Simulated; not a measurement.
Energy profile

The step: BHF₂ ([F][BH][F]) + CH₃N ([CH2][NH]) → CH₄BF₂N ([CH3][NH][B]([F])[F]); bonds formed: H2–C6; dative contacts that become bonds: B1–N5; bonds broken: B1–H2 (atoms numbered as in the saddle structure below).

```
9
angstrom
B -0.4926 -0.8106 0.1574
H 0.7239 -0.9414 0.5463
F -0.7560 -1.6652 -0.8582
F -1.3103 -0.8202 1.2489
N -0.5652 0.7859 -0.4006
C 0.7360 0.6824 -0.3142
H -0.9532 1.3604 0.3415
H 1.3530 1.2514 0.3852
H 1.2644 0.1572 -1.1062
```

Electronic energies by CCSD(T) at an estimated basis limit (MP2 extrapolated from triple and quadruple zeta, plus CCSD(T) − MP2 in triple zeta), on PBE0-D4/def2-TZVP structures; CH₄BF₂N, singlet; no counterpoise correction. Basis: def2-TZVPP and def2-QZVPP; cores frozen in the correlated methods. Extrapolation: Hartree–Fock as exp(−7.88 √X), correlation as X^−2.97.

(1) Give the profile in kJ/mol, counted from the separated reactants. (An estimate is asked for; the value comes from the calculation.)

The T1 diagnostic stays at or below 0.016.

Answers

(1) By the calculation:
```
                                                                                                                    point  kJ/mol
separated: BHF₂ (linked as [F][BH][F]; B1, H2, F3, F4; singlet) + CH₃N (linked as [CH2][NH]; N5, C6, H7, H8, H9; singlet)     0.0
                                                                                                          start structure   -74.3
                                                                                                                   saddle    82.0
                                                                                                            end structure  -239.0
```

For scale, one of the runs: CCSD(T)/def2-TZVPP, 211 basis functions (an equivalent command: `dft run in.yaml --threads 4`). Time: 77 s of wall clock on 4 CPU threads; the host was shared. Peak host memory: 3.3 GiB.
